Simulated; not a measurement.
Program: an electronic-structure code.

Input file:

```yaml
crystal:
  periodic: [false, false, false]
  atoms:
    - { symbol: Al, position_ang: [0.0, 0.0, 0.0] }
    - { symbol: O, position_ang: [0.0, 0.0, 2.13] }
    - { symbol: H, position_ang: [-0.9095, -0.2814, 2.4671] }
    - { symbol: Cl, position_ang: [1.9312, 0.0, -1.115] }
    - { symbol: Cl, position_ang: [-1.9312, 0.0, -1.115] }
    - { symbol: "N", position_ang: [0.4735, 2.0529, 0.7] }
    - { symbol: H, position_ang: [1.2467, 2.206, 1.4087] }
    - { symbol: H, position_ang: [-0.0737, 2.8799, 0.3256] }
    - { symbol: H, position_ang: [0.29, 1.2573, 1.7979] }
basis:
  gaussian: { orbitals: def2-SVP }
hamiltonian:
  xc: blyp
  dispersion: d4
neb:
  order_check: false
  images: 7
  f_tol: 0.05
  max_iterations: 8
  final_atoms:
    - { symbol: Al, position_ang: [0.0, 0.0, 0.0] }
    - { symbol: O, position_ang: [0.0, 0.0, 2.13] }
    - { symbol: H, position_ang: [-0.9095, -0.2814, 2.4671] }
    - { symbol: Cl, position_ang: [1.9312, 0.0, -1.115] }
    - { symbol: Cl, position_ang: [-1.9312, 0.0, -1.115] }
    - { symbol: "N", position_ang: [0.4735, 2.0529, 0.7] }
    - { symbol: H, position_ang: [1.2467, 2.206, 1.4087] }
    - { symbol: H, position_ang: [-0.0737, 2.8799, 0.3256] }
    - { symbol: H, position_ang: [0.29, 1.2573, 1.7979] }
  initial_path:
    images:
      - { positions_ang: [[0.0, 0.0, 0.0], [0.0, 0.0, 2.13], [-0.9095, -0.2814, 2.4671], [1.9312, 0.0, -1.115], [-1.9312, 0.0, -1.115], [0.4735, 2.0529, 0.7], [1.2467, 2.206, 1.4087], [-0.0737, 2.8799, 0.3256], [0.29, 1.2573, 1.7979]] }
      - { positions_ang: [[0.0, 0.0, 0.0], [0.0, 0.0, 2.13], [-0.9095, -0.2814, 2.4671], [1.9312, 0.0, -1.115], [-1.9312, 0.0, -1.115], [0.4735, 2.0529, 0.7], [1.2467, 2.206, 1.4087], [-0.0737, 2.8799, 0.3256], [0.29, 1.2573, 1.7979]] }
      - { positions_ang: [[0.0, 0.0, 0.0], [0.0, 0.0, 2.13], [-0.9095, -0.2814, 2.4671], [1.9312, 0.0, -1.115], [-1.9312, 0.0, -1.115], [0.4735, 2.0529, 0.7], [1.2467, 2.206, 1.4087], [-0.0737, 2.8799, 0.3256], [0.29, 1.2573, 1.7979]] }
      - { positions_ang: [[0.0, 0.0, 0.0], [0.0, 0.0, 2.13], [-0.9095, -0.2814, 2.4671], [1.9312, 0.0, -1.115], [-1.9312, 0.0, -1.115], [0.4735, 2.0529, 0.7], [1.2467, 2.206, 1.4087], [-0.0737, 2.8799, 0.3256], [0.29, 1.2573, 1.7979]] }
      - { positions_ang: [[0.0, 0.0, 0.0], [0.0, 0.0, 2.13], [-0.9095, -0.2814, 2.4671], [1.9312, 0.0, -1.115], [-1.9312, 0.0, -1.115], [0.4735, 2.0529, 0.7], [1.2467, 2.206, 1.4087], [-0.0737, 2.8799, 0.3256], [0.29, 1.2573, 1.7979]] }
      - { positions_ang: [[0.0, 0.0, 0.0], [0.0, 0.0, 2.13], [-0.9095, -0.2814, 2.4671], [1.9312, 0.0, -1.115], [-1.9312, 0.0, -1.115], [0.4735, 2.0529, 0.7], [1.2467, 2.206, 1.4087], [-0.0737, 2.8799, 0.3256], [0.29, 1.2573, 1.7979]] }
      - { positions_ang: [[0.0, 0.0, 0.0], [0.0, 0.0, 2.13], [-0.9095, -0.2814, 2.4671], [1.9312, 0.0, -1.115], [-1.9312, 0.0, -1.115], [0.4735, 2.0529, 0.7], [1.2467, 2.206, 1.4087], [-0.0737, 2.8799, 0.3256], [0.29, 1.2573, 1.7979]] }
      - { positions_ang: [[0.0, 0.0, 0.0], [0.0, 0.0, 2.13], [-0.9095, -0.2814, 2.4671], [1.9312, 0.0, -1.115], [-1.9312, 0.0, -1.115], [0.4735, 2.0529, 0.7], [1.2467, 2.206, 1.4087], [-0.0737, 2.8799, 0.3256], [0.29, 1.2573, 1.7979]] }
      - { positions_ang: [[0.0, 0.0, 0.0], [0.0, 0.0, 2.13], [-0.9095, -0.2814, 2.4671], [1.9312, 0.0, -1.115], [-1.9312, 0.0, -1.115], [0.4735, 2.0529, 0.7], [1.2467, 2.206, 1.4087], [-0.0737, 2.8799, 0.3256], [0.29, 1.2573, 1.7979]] }
  n_images: 5
```

Launched with:

```bash
$ dft run input.yaml --threads 2 --pin off --max-ram 3072MiB --backend cpu --events-out ev --progress --plain --runs-dir out
```

**Question.** Does this input run?

**Answer.** The input was rejected before any iteration.

```
Error: YAML parse error: error: line 44 column 3: unknown field `n_images`, expected one of images, spring, climbing, order_check, relax_end_points, f_tol, exx_force_gate, max_iterations, max_displacement, density_extrapolation, optimiser, initial_path, freeze_fraction, magnetization_jump, magnetization_bend, levels_near_fermi, parallel_images, constraints, final_atoms
  --> <input>:44:3
   |
42 |       - { positions_ang: [[0.0, 0.0, 0.0], [0.0, 0.0, 2.13], [-0.90…
43 |       - { positions_ang: [[0.0, 0.0, 0.0], [0.0, 0.0, 2.13], [-0.90…
44 |   n_images: 5
   |   ^ unknown field `n_images`, expected one of images, spring, climbing, order_check, relax_end_points, f_tol, exx_force_gate, max_iterations, max_displacement, density_extrapolation, optimiser, initial_path, freeze_fraction, magnetization_jump, magnetization_bend, levels_near_fermi, parallel_images, constraints, final_atoms
```

Run time: the BLYP-D4/def2-SVP path search behind this (9 atoms in its input) lasted 0.02 s of wall time on 2 threads of Intel Xeon Platinum 8488C (Sapphire Rapids). The host was shared, and the program was a development build.
